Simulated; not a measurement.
The numbers below are computed, except where a source is named.
Coulomb parameter of the 3d shell of the nickel ion Ni2+ in the model configuration [Ar] 3d7 4p1, as a second difference U = [E(n + 1) + E(n - 1) - 2 E(n)] / (1)^2 with all orbitals relaxed. "Bare": the charge of the atom changes with n. "Screened": the 4p shell takes up the change at fixed total charge, which measures U(3d,3d) + U(4p,4p) - 2 U(3d,4p). Code: a radial shooting solver on a logarithmic mesh with Libxc functionals. Model: Dirac Kohn-Sham, LDA (Slater exchange, Perdew-Wang correlation), spin-unpolarised, spherical densities, point nucleus; open shells are shared between the two j in proportion to 2j + 1. Estimate both.

Answer. U(bare) = 18.416 eV, U(screened by 4p) = 5.930 eV.

Timing: 5 timed runs behind this needed 0.09 to 0.11 s of wall time each (median 0.1 s), on one thread (processor not recorded).
